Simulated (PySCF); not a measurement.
C$_{4}$H$_{9}$ (SMILES [CH2]C(C)C), doublet, at a GFN2-xTB geometry. Base run: CAMB3LYP/STO-3G (PySCF).

PySCF was given this input:
```python
from pyscf import gto, scf, dft

mol = gto.M(
    atom='''
C     0.00343895    0.02707874    0.36145372
H     0.01593184   -0.10399431    1.46074042
C     0.00475813    1.46920007    0.05225443
H    -0.91648563    2.00955334   -0.04081729
H     0.92724045    2.01071965   -0.02101528
C     1.25810793   -0.66327342   -0.18430821
H     1.28125383   -0.59348488   -1.26953638
H     2.15523034   -0.19293024    0.21094343
H     1.26733551   -1.71452144    0.09490627
C    -1.26527340   -0.65633136   -0.15779662
H    -1.31206581   -0.58413275   -1.24212382
H    -1.27317201   -1.70816785    0.11918081
H    -2.15145821   -0.18308581    0.25810204
''',
    basis='sto-3g',
    spin=1,
    verbose=4,
)

mf = dft.UKS(mol)
mf.xc = 'camb3lyp'
mf.kernel()
```

Each row names what was changed in the base input (with any setting that the change needs).

| change | ΔE vs base (µEh) | fitting functions | dipole (D) |
|---|---|---|---|
| base | 0.0 | - | 0.15 |
| auxbasis = def2-svp-ri | -7700 | 318 | 0.15 |
| auxbasis = even-tempered beta=2.0 | -7347 | 245 | 0.15 |
| auxbasis = def2-tzvp-ri | -942 | 439 | 0.15 |
| exchange = seminumerical (SGX) (with mf = sgx.sgx_fit(mf, auxbasis='def2-universal-jfit'); with mf.with_df.dfj = True) | -1830 | 295 | 0.15 |
| auxbasis = even-tempered beta=1.6 | -7066 | 343 | 0.15 |
| auxbasis = default (with mf = mf.density_fit()) | -1129 | 462 | 0.15 |
| auxbasis = cc-pvqz-jkfit | -91.1 | 883 | 0.15 |
| only_dfj = on; auxbasis = def2-universal-jfit | -1822 | 295 | 0.15 |
| auxbasis = def2-universal-jfit | -1452 | 295 | 0.15 |

A fitting set is made for a task (jfit for Coulomb, jkfit for Coulomb and exchange, ri for correlation) and for a family of orbital bases.

Open shells are given as the SCF converged; they aren't shown to be the lowest states, and a large step between rows can be another state.
